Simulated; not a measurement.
The program was given this input:
Input:
```yaml
crystal:
  periodic: [false, false, false]
  atoms:
    - {symbol: P, position_ang: [0.00000000, 0.00000000, 0.00000000]}
basis:
  gaussian:
    orbitals: pcseg-1.json
total_charge: -1
magnetization: {spin_polarized: true, initial_magnetization: 2}
correlation: {method: ccsd}
```
The basis file holds pcseg-1 in the JSON format of the Basis Set Exchange.

Task: Give the SCF-reference <S^2> at the level CCSD/pcseg-1 run with an electronic-structure code.

Result: 2.005

Task: What is the computed coupled-cluster correlation energy (without the perturbative part) (CCSD/pcseg-1)?

Result: -0.0864 Eh

A gas-phase anion may not be bound at this level; its values then depend on the basis.
